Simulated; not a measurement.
Question: Charge is removed step by step from the 5p3/2 level of Dy+, starting from [Kr] 4d10 4f10 5s2 5p(1/2: 2, 3/2: 4) 6s1. Method: Dirac Kohn-Sham, LDA (Slater exchange, Perdew-Wang correlation), spin-unpolarised, spherical densities, point nucleus; open shells fill j = l - 1/2 first; computed with a radial shooting solver on a logarithmic mesh with Libxc functionals. At the starting occupation the eigenvalue is -30.624 eV. Estimate the energy to remove one whole electron from this level, the eigenvalue at the end, and how far E(n) bends from a straight line.

Answer: Delta-SCF 36.569 eV; final eigenvalue -42.703 eV; the deviation from the straight line is -1.511 eV at 0.5 electron removed, the largest on the grid computed. Slater's transition state (half an electron removed) gives 36.522 eV. Integrating minus the eigenvalue over the occupation (Janak's theorem) gives 36.569 eV. The mean slope of the eigenvalue, de/dn, is 12.1 eV per electron.

Cost: 5 timed runs behind this needed 0.23 to 0.26 s of wall time each (median 0.24 s), on one thread (processor not recorded).
